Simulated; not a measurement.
CH$_{4}$N, charge -1, singlet, geometry from GFN2-xTB (a state made from the parent by changing its charge) (a gas-phase anion, which may not be bound at this level). Base run: CAM-B3LYP/6-311G**.

The program was given this input:
Input:
```yaml
crystal:
  periodic: [false, false, false]
  atoms:
    - {symbol: C, position_ang: [-0.55009148, 0.13763145, 0.11693591]}
    - {symbol: N, position_ang: [0.70591414, -0.29093378, -0.23103345]}
    - {symbol: H, position_ang: [-0.83922377, 0.17135556, 1.26181893]}
    - {symbol: H, position_ang: [-1.30757821, -0.53288115, -0.33122954]}
    - {symbol: H, position_ang: [-0.89147856, 1.21833411, -0.21627359]}
    - {symbol: H, position_ang: [1.39743039, 0.35393926, 0.20130295]}
basis:
  gaussian:
    orbitals: 6-311G__.json
hamiltonian:
  xc: cam_b3lyp
total_charge: -1
```
The basis file holds 6-311G** in the JSON format of the Basis Set Exchange.

The base run was repeated with changes; each row names its change, and settings that it needs were set with it.

| change | E (Eh) |
|---|---|
| base | -95.14929 |
| functional = B2PLYP | -95.09282 |
| functional = hf | … |
| functional = wB97X | -95.16962 |
| functional = B97M-V | -95.18897 |
| functional = blyp; dispersion = d3bjatm | -95.16335 |
| functional = wB97M-V | -95.14398 |
| functional = wB97X-V | … |
| functional = pbe | -95.07662 |
| functional = revpbe | … |
| functional = blyp; dispersion = d4 | -95.16524 |
| functional = hse06 | … |
| functional = b3lyp5 | -95.14166 |

Q: Some entries are withheld; supply them.

A: 
- functional = hf, E (Eh): -94.54608
- functional = wB97X-V, E (Eh): -95.16408
- functional = revpbe, E (Eh): -95.17460
- functional = hse06, E (Eh): -95.07693

Total energies compare only within one method and basis.

A gas-phase anion may not be bound at this level; its values then depend on the basis.
